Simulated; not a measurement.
Energy difference 2 R1 + 2 R2 + 3 R3 → 6 P1 + P2, each structure at its B3LYP-D3(BJ)/def2-SVP stationary point, reached from a drawn start (curvature not checked).
P1, H2 (SMILES [H][H]) (charge 0, multiplicity 1, Z-matrix in Å and degrees):
```
H
H 1 0.7609
```
R1, H2O (SMILES O) (charge 0, multiplicity 1, Z-matrix in Å and degrees):
```
O
H 1 0.9667
H 1 0.9667 2 103.09
```
R2: HCl (SMILES Cl), charge 0, multiplicity 1.
R3, SiH4 (SMILES [SiH4]) (charge 0, multiplicity 1):
```tsv
atom	x (Å)	y (Å)	z (Å)
Si	0.0000	0.0000	0.0000
H	0.8605	0.8605	0.8605
H	-0.8605	-0.8605	0.8605
H	-0.8605	0.8605	-0.8605
H	0.8605	-0.8605	-0.8605
```
P2, Cl2H6O2Si3 (SMILES [SiH3]O[Si](Cl)(Cl)O[SiH3]) (charge 0, multiplicity 1):
```xyz
13

Si     0.02195     1.19021     0.25910
O     -1.49887     0.75289     0.63313
Si    -2.52323    -0.57130     0.56123
O      0.80736    -0.07812    -0.40632
Si     2.34033    -0.62613    -0.80388
Cl     1.01411     1.78875     1.95816
Cl    -0.01515     2.75610    -1.06758
H     -2.73556    -0.96658    -0.85790
H     -3.81152    -0.16750     1.17882
H     -1.92811    -1.70932     1.31422
H      2.19952    -1.55163    -1.95703
H      2.92347    -1.34588     0.35972
H      3.20538     0.52831    -1.17177
```

P less R. No zero-point or thermal terms. One arrangement of each flexible species, with no search for the lowest.

Correlated levels freeze the cores. CBS: X⁻³ extrapolation of the correlation energy, Hartree–Fock from the larger set.

Codes used: the program. No computed number here is a measurement.

Question: Predict the reaction energy from MP2/CBS(cc-pV(T+d)Z, cc-pV(Q+d)Z) + ΔCCSD(T)/cc-pV(T+d)Z.

Answer: -5.11 eV

Question: What reaction energy does SCS-MP2/cc-pV(T+d)Z give?

Answer: -5.27 eV

Question: Estimate the reaction energy that B3LYP/def2-TZVPP returns for this input.

Answer: -4.60 eV
